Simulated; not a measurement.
Kinetic energies: the exact non-interacting value of the Kohn-Sham orbitals and orbital-free approximations, as 100 (|E| - |E exact|)/|E exact|, negative where the magnitude is too small. Species: Og [Rn] 5f14 6d10 7s2 7p6; Bh [Rn] 5f14 6d5 7s2; As [Ar] 3d10 4s2 4p3. All-electron calculation, non-relativistic Kohn-Sham, PBE, spin-polarised, spherical densities, point nucleus. Program: a radial shooting solver on a logarithmic mesh with Libxc functionals. Every spin shell is full or empty, so the densities are truly spherical. Functionals are evaluated on that one density, not self-consistently.

functional            Og       Bh       As
exact (hartree)  46322.7  36733.1  2234.14
Thomas-Fermi       -4.08    -4.19    -6.09
von Weizsacker    -68.94   -67.91   -52.24
TF + vW           +26.98   +27.90   +41.67
TF + vW/9          -0.63    -0.62    -0.78
TF + vW/5          +2.13    +2.23    +3.47
LC94               +0.03    +0.04    -0.02
Thakkar            -0.89    -0.85    -0.50
Pearson            -0.74    -0.75    -1.16
Ernzerhof          -0.46    -0.44    -0.42

Timing: 3 timed runs behind this needed 0.18 to 0.35 s of wall time each, on one thread of Arm Neoverse V2. The hosts were shared, so the times are rough.
